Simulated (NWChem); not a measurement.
|  | SMILES | formula | geometry optimised at |
|---|---|---|---|
| A | C=C1OC=CO1 | C4H4O2 | B3LYP/6-31G* (spherical d) |
| B | C1OC(O1)=C=C | C4H4O2 | B3LYP/6-31G* (spherical d) |
| C | C1=COC=CO1 | C4H4O2 | B3LYP/6-31G* (spherical d) |
| D | O=CO[SiH3] | CH4O2Si | B3LYP/6-31G* (spherical d) |

### Question
Rank by dipole moment, lowest first, as NWChem gives it at Hartree-Fock/def2-TZVP. Flexible species stand in one conformer each, which need not be the lowest.

### Answer
C (0.00 D), B (0.82 D), D (1.79 D), A (2.34 D)
